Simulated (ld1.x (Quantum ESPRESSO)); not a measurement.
Building the PAW potential for iron (Fe) (PBEsol, scalar-relativistic).

| Quantity | Value |
| --- | --- |
| Element | Fe (Z = 26) |
| Generator | ld1.x (Quantum ESPRESSO) 7.5 |
| Type | PAW |
| Functional | PBEsol |
| Relativity | scalar-relativistic |
| Frozen core | [Ne] |
| Valence charge | 16 |
| Reference configuration | 3s2 3p6 3d6 4s2 4p0 |
| Partial waves | 3s (bound): rcut 1.10, rcutus 1.20 bohr; 4s (bound): rcut 1.10, rcutus 1.20 bohr; 3p (bound): rcut 1.20, rcutus 1.35 bohr; 4p (bound, empty): rcut 1.20, rcutus 1.35 bohr; 3d (bound): rcut 1.00, rcutus 1.40 bohr; 3d channel at 0.75 Ry: rcut 1.00, rcutus 1.40 bohr |
| Local potential | all-electron potential smoothed inside 0.90 bohr (lloc = -1) |
| Core correction | a·sin(br)/r model core, default radius (ld1.x builds one for every PAW set, though the input has nlcc=.false.) |
| Augmentation charge | BESSEL, radius 0.95 bohr |

All-electron outer shells of the reference configuration (PBEsol, scalar-relativistic, ld1.x):

| shell | level (eV) | outermost node (bohr) | outermost maximum (bohr) |
| --- | --- | --- | --- |
| 2s | -818.84 | 0.08 | 0.22 |
| 2p | -697.99 | – | 0.18 |
| 3s | -93.77 | 0.33 | 0.70 |
| 3p | -59.92 | 0.30 | 0.72 |
| 3d | -7.53 | – | 0.71 |
| 4s | -5.31 | 1.00 | 2.41 |
| 4p | -1.30 | 1.10 | 3.29 |

(1) Is the overlap operator S = 1 + Σ q|β⟩⟨β| positive definite (Bessel basis up to 400 Ry)?

(2) Tests: 3s2 3p6 3d6 4s1 4p0; 3s2 3p6 3d6 4s0 4p0; 3s2 3p6 3d5 4s0 4p0; 3s2 3p6 3d7 4s1 4p0; 3s2 3p6 3d5 4s2 4p1; 3s2 3p5 3d6 4s2 4p0; 3s2 3p6 3d6 4s0 4p2. Which has the largest error in its energy relative to the reference configuration, and how large is it?

Results:

(1) No: its lowest eigenvalue is -0.356, in the p channel, so the generalised eigenproblem breaks down once the basis is large enough.

(2) 3s2 3p5 3d6 4s2 4p0, with -18 meV (all-electron minus pseudo) on +67.56 eV.

The ghost test of this file was not conclusive. Its overlap operator is not positive definite in a basis up to 400 Ry (lowest eigenvalue p -0.36), so the file is unfit for use: the generalised eigenproblem breaks down once the basis is large enough, and its test numbers describe a broken file.

Time and hardware: the run behind this needed 1.5 s on one thread (processor not recorded).
